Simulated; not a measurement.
Reaction (ligand exchange at the Si–Br bond): `O[Si]1(Br)CC1` + NH₃ → `N[Si]1(O)CC1` + HBr

Isolated molecules relaxed with PBE0-D4/def2-TZVP; ΔE leaves out vibrations. CCSD(T)/CBS is the MP2 limit (def2-TZVPP, def2-QZVPP) plus CCSD(T) − MP2 in def2-TZVPP, frozen cores. This one scheme is used for every species. For Br outer-core shells are correlated without core-valence functions, which leaves a few kJ/mol of doubt a bond. Scalar relativity is left out up to krypton. One conformer a species, not always the lowest.

```json
{"species": "`O[Si]1(Br)CC1`", "HF/def2-QZVPP energy (Eh)": "-3015.06058"}
{"species": "NH₃", "HF/def2-QZVPP energy (Eh)": "-56.22439"}
{"species": "`N[Si]1(O)CC1`", "HF/def2-QZVPP energy (Eh)": "-498.22048"}
{"species": "HBr", "HF/def2-QZVPP energy (Eh)": "-2573.05135"}
```

Q: Work out ΔE.

A: ΔE = (-498.22048) + (-2573.05135) − (-3015.06058) − (-56.22439) = 0.01314 Eh = +34.5 kJ/mol. CCSD(T)/CBS gives +41.9 kJ/mol.

Largest T1 diagnostic among the species: 0.010.

Wall times of runs on species here (2 to 12 atoms): PBE0-D4/def2-TZVPP single point (4 runs), 0.46 to 2.8 s each; CCSD(T)/def2-TZVPP single point (4 runs), 0.89 s to 3.1 min each. They ran on 2 to 4 threads of AMD EPYC 7R13 or Arm Neoverse V2 (where recorded). Some hosts were shared, and the program was a development build.
